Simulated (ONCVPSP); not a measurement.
## LDA (Perdew-Zunger) ONCV dataset for einsteinium (Es), scalar-relativistic all-electron reference.

- Element: einsteinium
- Generator: ONCVPSP 4.0.1
- Type: optimised norm-conserving Vanderbilt (ONCV)
- Functional: LDA (Perdew-Zunger)
- Relativity: scalar-relativistic
- Frozen core: [Xe] 4f14 5d10
- Valence charge: 21
- Reference configuration: 5f11 6s2 6p6 7s2
- Partial waves: 6s+7s: rc 1.95 bohr, ncon 4, nbas 8, qcut 6.4 1/bohr, 2 projectors; 6p: rc 1.70 bohr, ncon 4, nbas 9, qcut 4.2 1/bohr, 2 projectors, debl 1.3 Ha; d scattering state at 0.02 Ha: rc 2.05 bohr, ncon 4, nbas 9, qcut 5.6 1/bohr, 1 projector; 5f: rc 1.10 bohr, ncon 4, nbas 8, qcut 11.2 1/bohr, 1 projector
- Local potential: polynomial inside 1.00 bohr (lpopt 4, dvloc0 4 Ha)
- Core correction: Teter function, fcfact 3.3, rcfact 1.55

In the d channel the program set the typed energies aside and used 0.050 Ha.

(1) Estimate the cutoffs (Ha) at which the residual kinetic energy of the hardest occupied pseudo-wave falls to 1 and 0.1 mHa per electron.

(2) Does the potential have ghost states?

(3) Which valence shell sets the plane-wave cutoff?

(4) Tests: 5f11 6s2 6p6 7s1; 5f11 6s2 6p6 7s0; 5f10 6s2 6p6 7s0; 5f12 6s2 6p6 7s0. Which has the largest error in its energy relative to the reference configuration, and how large is it?

Answers

(1) 95 Ha and 215 Ha.

(2) Ghosts flagged at negative energy: s at -40.6 eV; GHOST(+) flagged for d at 50.9 eV, p at 106.3 eV. A true bound ghost makes a file unfit for plane-wave use.

(3) 5f: 95 Ha for 1 mHa per electron, against 72 Ha for 6p.

(4) 5f12 6s2 6p6 7s0, with -54 meV (all-electron minus pseudo) on +6.94 eV.

The ONCVPSP run behind this took 4.8 s on one thread (processor not recorded).
